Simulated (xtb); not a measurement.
Input for xtb:
```
$ xtb mol.xyz --gfn 1 --uhf 1 --alpb thf --json

# file mol.xyz
6

Si    -1.40329534    -0.53462063     0.03897477
As     0.72861432     0.32423351    -0.02335434
H     -1.67313328    -1.31833068     1.25215617
H     -2.36838393     0.56910308     0.00592110
H     -1.70511391    -1.41474898    -1.09857261
H      1.34849332    -1.05104054     0.06554169
```

Problem. Predict the Mulliken partial charges in atom order from GFN1-xTB with ALPB(thf) (xtb 6.7.1).

Solution. Si1 0.15, As2 0.06, H3 -0.07, H4 -0.08, H5 -0.07, H6 0.01

Problem. What dipole moment does GFN1-xTB with ALPB(thf) give?

Solution. 1.00 D
